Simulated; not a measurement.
Reactions of ClFH$_{3}$NOSi (`N[Si](O)(F)Cl`).

Calculated with an electronic-structure code (gas phase, PBE0-D4/def2-TZVP geometries, no zero-point term in ΔE). CCSD(T)/CBS adds triple-zeta CCSD(T) − MP2 to the extrapolated MP2 energy (def2 sets, frozen cores). This one scheme is used for every species. Functionals use def2-TZVPP. B3LYP here is the variant with VWN-RPA as its local correlation; programs differ in this. Open shells (•) are unrestricted, without spin–orbit coupling. One conformer a species, not always the lowest.

```json
{"reaction": "`N[Si](O)(F)Cl` + `C=N[SiH](C)Cl` → `C=N[Si](O)(F)Cl` + `C[SiH](N)Cl`", "B3LYP-D4 (kJ/mol)": "11", "PBE0-D4 (kJ/mol)": "12", "CCSD(T)/CBS(def2) (kJ/mol)": "12"}
{"reaction": "`N[Si](O)(F)Cl` + `O[SiH3]` → `O[Si](F)(Cl)O[SiH3]` + NH₃", "B3LYP-D4 (kJ/mol)": "-61", "PBE0-D4 (kJ/mol)": "-55", "CCSD(T)/CBS(def2) (kJ/mol)": "-60"}
{"reaction": "`N[Si](O)(F)Cl` → `N[Si]Cl` + `OF`", "B3LYP-D4 (kJ/mol)": "785", "PBE0-D4 (kJ/mol)": "797", "CCSD(T)/CBS(def2) (kJ/mol)": "819"}
{"reaction": "`N[Si](O)(F)Cl` + H₂ → `N[SiH](O)F` + HCl", "B3LYP-D4 (kJ/mol)": "85", "PBE0-D4 (kJ/mol)": "87", "CCSD(T)/CBS(def2) (kJ/mol)": "85"}
{"reaction": "`N[Si](O)(F)Cl` + HCl → `O[Si](F)(Cl)Cl` + NH₃", "B3LYP-D4 (kJ/mol)": "-22", "PBE0-D4 (kJ/mol)": "-25", "CCSD(T)/CBS(def2) (kJ/mol)": "-22"}
{"reaction": "`N[Si](O)(F)Cl` → `[OH]`• + `N[Si](F)Cl`•", "B3LYP-D4 (kJ/mol)": "555", "PBE0-D4 (kJ/mol)": "557", "CCSD(T)/CBS(def2) (kJ/mol)": "587"}
```

Largest T1 diagnostic: 0.013, for `N[Si](F)Cl`•.

Wall times of runs on species here (2 to 11 atoms): PBE0-D4/def2-TZVPP single point (15 runs), 0.05 to 7 s each on 2 to 4 threads, plus one NVIDIA H100 GPU for one of the runs; PBE0-D4/def2-TZVP vibrational analysis (13 runs), 0.15 s to 2.7 min each on 2 to 4 threads, plus one NVIDIA H100 GPU for one of the runs. They ran on various AMD EPYC and Arm Neoverse processors (where recorded). Some hosts and some GPUs were shared with other jobs. The program was a development build.
